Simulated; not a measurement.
C3H13NSiZr⁺, that is (Me)3Zr-NH-SiH3 with one electron fewer. The state is a doublet with charge 1. Geometry PBE-D4/def2-SVP, that of the neutral singlet; atoms count from 1.

```xyz
19

Zr   -0.253   -0.148    0.407
C     0.766    1.635    1.273
C    -1.074   -1.398    2.061
C    -1.942    0.586   -0.844
N     1.069   -1.176   -0.771
Si    1.794   -0.358   -2.144
H     0.458    2.564    0.741
H     1.876    1.587    1.244
H     0.461    1.748    2.340
H    -0.295   -2.051    2.517
H    -1.900   -2.058    1.709
H    -1.485   -0.761    2.877
H    -2.901    0.332   -0.334
H    -1.900    1.696   -0.933
H    -1.987    0.170   -1.873
H     1.347   -2.157   -0.628
H     3.298   -0.267   -2.065
H     1.442   -0.983   -3.471
H     1.225    1.039   -2.106
```

In the def2 sets Zr takes a core potential; there is no spin–orbit coupling.

Q: Estimate the Mulliken populations from the PBE0/def2-TZVP orbitals of the program.

A: 
```tsv
atom	charge (e)	spin (α − β)	d electrons
Zr1	1.22	0.01	1.93
C2	-0.64	0.31	–
C3	-0.71	0.00	–
C4	-0.64	0.29	–
N5	-0.65	0.34	–
Si6	0.21	-0.02	–
H7	0.21	0.00	–
H8	0.20	0.00	–
H9	0.21	-0.01	–
H10	0.19	0.00	–
H11	0.19	0.00	–
H12	0.19	0.00	–
H13	0.21	-0.01	–
H14	0.20	0.00	–
H15	0.20	0.00	–
H16	0.28	-0.01	–
H17	0.05	0.04	–
H18	0.05	0.04	–
H19	0.03	0.00	–
```
Mulliken values and Mayer orders depend strongly on the basis.

Q: Where does the spin sit?

A: Summed by element: Zr 0.01, C 0.59, N 0.34, Si -0.02, H 0.07, of 1 unpaired in all. Largest on single atoms: N5 0.34, C2 0.31, C4 0.29.

Q: And the Mayer bond orders between bonded heavy atoms (over 0.3)?

A: Zr1–C2 0.81 (2.23 Å); Zr1–C3 1.05 (2.23 Å); Zr1–C4 0.83 (2.23 Å); Zr1–N5 0.99 (2.05 Å); N5–Si6 1.00 (1.76 Å).
